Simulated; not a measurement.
`BB(N)O` + `C[SiH2]N` → `BN[SiH2]C` + `NBO`  (cleavage of the B–B bond)

Gas-phase electronic energies from the program, PBE0-D4/def2-TZVP geometries. CBS: MP2 limit from def2 TZ/QZ plus the TZ coupled-cluster correction, frozen cores. This one scheme is used for every species. DFT in def2-TZVPP. Each species was taken in one conformer, which may not be the lowest.

CCSD(T)/CBS gives -42.7 kcal/mol.

Another level gave -43.1 kcal/mol. Which?
A. LDA (SPW92)/def2-TZVPP
B. PBE/def2-TZVPP
C. revPBE/def2-TZVPP
D. r2SCAN-D4/def2-TZVPP

D. r2SCAN-D4 -43.1, revPBE -41.0, LDA (SPW92) -44.5, PBE -42.0 kcal/mol.

Largest T1 diagnostic among the species: 0.013.

From BLYP to BHLYP (50 % exact exchange), in def2-TZVPP and without D4, ΔE moves by −0.7 kcal/mol. Leaving LDA and LC-ωPBE aside and taking each functional with its dispersion term where it has one, the values, not all of them listed here, spread over 2.5 kcal/mol, from CAM-B3LYP-D4 to revPBE-D4. LDA lies −2.5 kcal/mol from PBE without D4.

CCSD(T)/CBS has its own doubt, a few kJ/mol and more with outer-core shells, so smaller differences from it don't rank the levels.

Wall times of runs on species here (7 to 12 atoms): revPBE-D4/def2-TZVPP single point (4 runs), 1.6 to 4.3 s each; PBE0-D4/def2-TZVP vibrational analysis (4 runs), 62 s to 3.8 min each. They ran on 2 threads of Intel Xeon at 2.8 GHz (where recorded). Some hosts were shared, and the program was a development build.
